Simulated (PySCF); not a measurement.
# Vertical excitation energies

Mo(PH3)(CO)5, C5H3MoO5P (singlet state).
Structure used (PBE0-D3(BJ)/def2-SVP), in Å, numbered top down from 1:
```xyz
15
C5H3MoO5P angstrom
Mo     0.0034   -0.0014   -0.4601
P     -0.0107   -0.0033    2.0344
H      1.1467   -0.4086    2.7521
H     -0.9460   -0.8156    2.7302
H     -0.2528    1.2008    2.7489
C      0.0100   -0.0091   -2.4638
O      0.0135   -0.0146   -3.6103
C      2.0467   -0.0076   -0.4543
O      3.1909   -0.0128   -0.4554
C     -2.0397    0.0013   -0.4626
O     -3.1841    0.0013   -0.4713
C      0.0071    2.0416   -0.4657
O      0.0086    3.1859   -0.4697
C     -0.0077   -2.0449   -0.4515
O     -0.0187   -3.1892   -0.4569
```

Method: TDDFT CAM-B3LYP/def2-SVPD, vertical, gas phase, core orbitals frozen in the response, def2 core potentials past Kr (PySCF 2.14.0, density-fitted response routines). Spin–orbit coupling is left out.

**Question.** What does the calculation give for the low-lying excited states?

**Answer.** 

```json
{"state": "S1", "E (eV)": "3.67", "E (hartree)": "0.1347", "f": "0.0001", "main configurations (H = HOMO, L = LUMO)": "H-2→L (80%)"}
{"state": "S2", "E (eV)": "3.73", "E (hartree)": "0.1369", "f": "0.0043", "main configurations (H = HOMO, L = LUMO)": "H-1/H→L (≥74%), H-2→L+1/L+2 (≥13%)"}
{"state": "S3", "E (eV)": "3.73", "E (hartree)": "0.1370", "f": "0.0042", "main configurations (H = HOMO, L = LUMO)": "H-1/H→L (≥71%), H-2→L+1/L+2 (≥13%)"}
{"state": "S4", "E (eV)": "3.80", "E (hartree)": "0.1395", "f": "0.0000", "main configurations (H = HOMO, L = LUMO)": "H-1/H→L+1/L+2 (≥87%)"}
{"state": "S5", "E (eV)": "3.91", "E (hartree)": "0.1438", "f": "0.0000", "main configurations (H = HOMO, L = LUMO)": "H-1/H→L+1/L+2 (≥73%), H-2→L (12%)"}
{"state": "S6", "E (eV)": "4.06", "E (hartree)": "0.1491", "f": "0.0001", "main configurations (H = HOMO, L = LUMO)": "H-1/H→L+1/L+2 (≥83%)"}
{"state": "S7", "E (eV)": "4.19", "E (hartree)": "0.1538", "f": "0.020", "main configurations (H = HOMO, L = LUMO)": "H-1/H→L+1/L+2 (≥84%)"}
{"state": "S8", "E (eV)": "4.30", "E (hartree)": "0.1581", "f": "0.0077", "main configurations (H = HOMO, L = LUMO)": "H-1/H→L+3 (≥54%), H-2→L+1/L+2 (≥27%)"}
{"state": "S9", "E (eV)": "4.31", "E (hartree)": "0.1586", "f": "0.0088", "main configurations (H = HOMO, L = LUMO)": "H-1/H→L+3 (≥59%), H-2→L+1/L+2 (≥26%)"}
```

Triplets, Tamm–Dancoff:

```csv
state,E (eV),λ (nm),"main configurations (H = HOMO, L = LUMO)"
T1,3.38,366.6,H-1/H→L (≥86%)
T2,3.38,366.6,H-1/H→L (≥86%)
T3,3.54,349.9,H-2→L (80%)
```

The lowest singlet comes at 338 nm (354 kJ/mol) in the ultraviolet; it is dark (f under 0.0005); its leading configuration is HOMO-2→LUMO (80%). The most intense listed level is S7 at 4.19 eV (296 nm, f = 0.020), 0.52 eV above S1. S2/S3 lie within about 0.01 eV of each other. For S1 the Löwdin share of molybdenum is 52% in HOMO-2 and at most 10% in LUMO; for S7 the Löwdin share of molybdenum is 55% in HOMO and at most 15% in LUMO+2. Weighted by f, the mean energy of these states is 4.14 eV. Orbital energies (eV): HOMO-3 -11.08, HOMO-2 -7.96, HOMO-1 -7.81, HOMO -7.81, LUMO -0.79, LUMO+1 -0.36, LUMO+2 -0.36. Of the 9 states listed, 1 reaches f = 0.01 and 4 stay under 0.0005. All these states lie below the vertical ionisation energy of 8.09 eV (ΔSCF). Orbitals of the list HOMO-3 to LUMO+2 that lie within 0.01 eV of each other are written together with a slash and their weights summed (≥ marks a lower bound); for degenerate orbitals outside that list single weights are arbitrary. The window holds the lowest 10 singlets. The highest level found (4.40 eV, f 0.0003 so far) is left out, since the window may have cut off a degenerate partner.

The run took 20 min (grids of density and orbitals included) on an AMD EPYC with one thread, no GPU, on a shared host, and the process peaked at 1.9 GiB of memory.
